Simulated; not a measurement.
Results of a calculation; reference values are marked as such.
All-electron atom: Ni III in [Ar] 3d8. Level of theory: non-relativistic Kohn-Sham, B86b exchange with PBE correlation, spin-polarised, spherical densities, point nucleus; open shells are filled with parallel spins first (a radial shooting solver on a logarithmic mesh with Libxc functionals).

Normalised radial functions P(r) = r R(r), r in bohr:

r,2p down,3s up,3p up
0.003037,0.0057,0.0944,0.0021
0.003479,0.0074,0.1068,0.0028
0.003986,0.0097,0.1206,0.0036
0.00453,0.0124,0.1350,0.0047
0.00519,0.0162,0.1517,0.0061
0.005946,0.0210,0.1700,0.0079
0.006758,0.0268,0.1887,0.0101
0.007743,0.0347,0.2100,0.0130
0.0088,0.0442,0.2312,0.0166
0.01008,0.0570,0.2549,0.0214
0.01155,0.0733,0.2792,0.0275
0.01313,0.0927,0.3023,0.0347
0.01504,0.1185,0.3262,0.0444
0.01723,0.1509,0.3484,0.0565
0.01958,0.1888,0.3666,0.0707
0.02244,0.2383,0.3816,0.0891
0.0255,0.2952,0.3897,0.1103
0.02922,0.3684,0.3899,0.1375
0.03347,0.4566,0.3789,0.1701
0.03804,0.5547,0.3560,0.2062
0.04359,0.6761,0.3156,0.2505
0.04954,0.8070,0.2606,0.2979
0.05675,0.9632,0.1826,0.3535
0.06502,1.1346,0.0841,0.4132
0.0739,1.3062,-0.0260,0.4710
0.08467,1.4930,-0.1577,0.5306
0.097,1.6752,-0.2977,0.5833
0.1102,1.8319,-0.4278,0.6208
0.1263,1.9693,-0.5512,0.6402
0.1436,2.0581,-0.6392,0.6316
0.1645,2.0959,-0.6862,0.5857
0.1884,2.0649,-0.6692,0.4948
0.2142,1.9684,-0.5837,0.3643
0.2454,1.7969,-0.4147,0.1782
0.2811,1.5658,-0.1706,-0.0501
0.3195,1.3116,0.1116,-0.2913
0.366,1.0269,0.4391,-0.5563
0.416,0.7689,0.7400,-0.7922
0.4766,0.5273,1.0134,-1.0032
0.5461,0.3335,1.2036,-1.1500
0.6206,0.1994,1.2859,-1.2150
0.711,0.1046,1.2663,-1.2025
0.8081,0.0513,1.1597,-1.1211
0.9259,0.0213,0.9802,-0.9784
1.061,0.0077,0.7675,-0.8015
1.206,0.0025,0.5676,-0.6262
1.381,0.0007,0.3802,-0.4509
1.582,0.0001,0.2329,-0.3016
1.799,0.0000,0.1343,-0.1919
2.061,0.0000,0.0674,-0.1088
2.342,0.0000,0.0315,-0.0582
2.683,0.0000,0.0123,-0.0268
3.074,0.0000,0.0041,-0.0108
3.494,0.0000,0.0012,-0.0040
4.003,0.0000,0.0003,-0.0012
4.586,0.0000,0.0001,-0.0003
5.212,0.0000,0.0000,-0.0001
5.971,0.0000,0.0000,0.0000
6.787,0.0000,0.0000,0.0000
7.776,0.0000,0.0000,0.0000

2p down: eigenvalue -859.38 eV, 0 radial nodes, <r> = 0.216 bohr, 90 % of the charge inside 0.354 bohr. 3s up: eigenvalue -128.65 eV, 2 radial nodes at r = 0.0718, 0.304 bohr, <r> = 0.750 bohr, 90 % of the charge inside 1.12 bohr. 3p up: eigenvalue -91.298 eV, 1 radial node at r = 0.273 bohr, <r> = 0.782 bohr, 90 % of the charge inside 1.21 bohr.

Run time: the calculation behind this took 0.16 s on one thread (processor not recorded).
